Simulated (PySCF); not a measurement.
# C2H7OSSi: g tensor and hyperfine couplings

Compound: C2H7OSSi (doublet state).
Cartesian coordinates in Å at the GFN2-xTB level; atoms count from 1:
```xyz
12
C2H7OSSi angstrom
Si     2.2095    0.5588    0.6965
O      0.7272    0.4038    0.0211
C     -0.0717   -0.7202   -0.1454
C     -1.5285   -0.3011   -0.2714
S     -2.1509    0.4042    1.2920
H      3.1963   -0.2859    0.0340
H      2.3347    1.9985    0.6118
H      0.0431   -1.4075    0.7025
H      0.2295   -1.2513   -1.0598
H     -2.1591   -1.1616   -0.4866
H     -1.6439    0.4491   -1.0537
H     -1.1850    1.3126    1.3978
```

The hyperfine couplings belong to this conformer and change with its torsions.

Identity: `[SiH2]OCCS` [radical].

Computed, not measured: UKS B3LYP, pcH-1 on C H O S Si, non-relativistic, mean-field spin-orbit, GIAO in PySCF 2.14.0. One conformer (not necessarily the lowest) at the GFN2-xTB geometry, without solvent, vibrations or thermal averaging. Couplings are sensitive to structure, and on GFN2-xTB geometries they can be far from those on DFT ones, by a factor of two or more for some ions and for spin on atoms past the first row. No stability test was run, so a lower SCF solution isn't excluded.

```json
{
  "g1, g2, g3": "2.00153, 2.00212, 2.00439",
  "g_iso": "2.00268",
  "Form of g": "rhombic: the two nearest values differ by 21 % of g3 − g1",
  "⟨S²⟩": "0.7512 (exact 0.7500)"
}
```

Hyperfine couplings atom by atom, in MHz; T1 to T3 are the principal values of the dipolar part; ρ(0) is the spin density at the nucleus:

| atom | isotope | a_iso | of which spin–orbit | T1 | T2 | T3 | Mulliken spin population | ρ(0) (bohr⁻³) |
| --- | --- | --- | --- | --- | --- | --- | --- | --- |
| Si1 | 29Si | -509.9 | 1.0 | -154.9 | 76.5 | 78.4 | 0.85 | 0.5749 |
| O2 | 17O | -12.7 | -0.1 | -38.4 | 18.7 | 19.7 | 0.07 | 0.0208 |
| C3 | 13C | 0.5 | 0.0 | -1.1 | -0.7 | 1.7 | -0.01 | 0.0004 |
| C4 | 13C | -0.5 | 0.0 | -0.4 | -0.2 | 0.6 | 0.00 | -0.0004 |
| S5 | 33S | 0.2 | 0.0 | -0.2 | 0.0 | 0.3 | 0.00 | 0.0005 |
| H6 | 1H | 111.8 | 0.0 | -8.7 | 0.7 | 8.0 | 0.05 | 0.0250 |
| H7 | 1H | 74.4 | 0.0 | -8.2 | 0.2 | 8.1 | 0.03 | 0.0166 |
| H8 | 1H | 6.3 | 0.0 | -3.2 | -2.4 | 5.6 | 0.01 | 0.0014 |
| H9 | 1H | 6.5 | 0.0 | -2.0 | -1.7 | 3.7 | 0.00 | 0.0015 |
| H10 | 1H | -0.4 | 0.0 | -0.7 | -0.6 | 1.4 | 0.00 | -0.0001 |
| H11 | 1H | 0.2 | 0.0 | -1.1 | -1.0 | 2.1 | 0.00 | 0.0000 |
| H12 | 1H | 0.1 | 0.0 | -1.7 | -1.4 | 3.2 | 0.00 | 0.0000 |

The Mulliken spin populations are largest on Si1 (+0.85) and O2 (+0.07). No atom but Si1 exceeds +0.15. The angles at Si1 add up to 329.7°, so it is pyramidal.

Under fast tumbling the dipolar parts average out, and these isotropic splittings remain: 2 × 1H (H6/H7, I = 1/2, 3 lines) with 3.32 mT and 2 × 1H (H8/H9, I = 1/2, 3 lines) with 0.23 mT.

Class means assume fast exchange of nuclei equivalent by connectivity; if that motion is slow, each nucleus keeps its own coupling. The 1H value of +93.1 MHz is a mean of couplings from 74.4 to 111.8 MHz in this one geometry, not an average over conformers.

The 17O coupling of O2 (-12.7 MHz) shows only in satellite lines or after enrichment, since that isotope makes up about 0.038 % of natural oxygen.

The 29Si coupling of Si1 (-509.9 MHz) shows only in satellite lines or after enrichment, since that isotope makes up about 4.7 % of natural silicon.

Cost: the PySCF run behind this (12 atoms in its input) took 40 s of wall time on one thread of Arm Neoverse V1, with a peak memory of 0.79 GiB. The host was shared, so the time is rough.
